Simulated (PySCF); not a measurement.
Members of one family of related compounds. Computed with TDDFT PBE0/def2-SVPD, vertical, gas phase, core orbitals frozen in the response (PySCF). Geometries: PBE0-D3(BJ)/def2-SVP; one conformer of each isolated species. Triplets are in the Tamm–Dancoff approximation.

Question: Rank by computed lowest singlet excitation energy, highest first.
A. `CC#CC[N+](C)(C)[AlH3-]`
B. `C[N+](C)([AlH3-])COC=O`
C. `C[N+](C)([AlH3-])CC(F)(F)F`
D. `C[N+](C)([AlH3-])CB(O)O`

Answer: C (6.54 eV), A (6.20 eV), B (5.86 eV), D (5.05 eV).

```json
{"SMILES": "C[N+](C)([AlH3-])CC(F)(F)F", "S1 (eV)": "6.54", "T1 (eV)": "6.07", "f (S1)": "0.015", "LUMO (eV)": "0.04", "α (au)": "91.9", "S1 mainly": "H→L (84%)"}
{"SMILES": "CC#CC[N+](C)(C)[AlH3-]", "S1 (eV)": "6.20", "T1 (eV)": "5.24", "f (S1)": "0.002", "LUMO (eV)": "0.10", "α (au)": "114.9", "S1 mainly": "H-2→L+1 (29%)"}
{"SMILES": "C[N+](C)([AlH3-])COC=O", "S1 (eV)": "5.86", "T1 (eV)": "5.28", "f (S1)": "0.001", "LUMO (eV)": "-0.58", "α (au)": "97.3", "S1 mainly": "H-3→L (64%)"}
{"SMILES": "C[N+](C)([AlH3-])CB(O)O", "S1 (eV)": "5.05", "T1 (eV)": "4.95", "f (S1)": "0.015", "LUMO (eV)": "-0.50", "α (au)": "101.2", "S1 mainly": "H→L (95%)"}
```

H and L stand for HOMO and LUMO.

Mean S1 by what the SMILES shows (count): a double or triple bond but no aromatic ring 6.03 eV (2); single bonds only 5.79 eV (2).

- `C[N+](C)([AlH3-])CC(F)(F)F`: Löwdin shares by element: HOMO (one of a set within 0.03 eV) hydrogen 55% or more, aluminium 36%; LUMO aluminium 22%, carbon 22% or more (atoms not listed hold the other 57%).
- `CC#CC[N+](C)(C)[AlH3-]`: Löwdin shares by element: HOMO hydrogen 54% or more, aluminium 35%; LUMO carbon 32% or more, aluminium 12% (atoms not listed hold the other 56%).
- `C[N+](C)([AlH3-])COC=O`: Löwdin shares by element: HOMO hydrogen 55% or more, aluminium 36%; LUMO oxygen 48%, carbon 40% or more, hydrogen 8% or more.
- `C[N+](C)([AlH3-])CB(O)O`: Löwdin shares by element: HOMO hydrogen 47% or more, aluminium 31%, nitrogen 7% (atoms not listed hold the other 15%); LUMO boron 35%, oxygen 24%, hydrogen 14% or more (atoms not listed hold the other 26%).


Cost: 4 timed runs behind this (TDDFT PBE0/def2-SVPD; inputs of 20 to 22 atoms) took 6.3 to 10 min of wall time each, on one thread of various Arm Neoverse and Intel Xeon processors. The hosts were shared, so the times are rough.
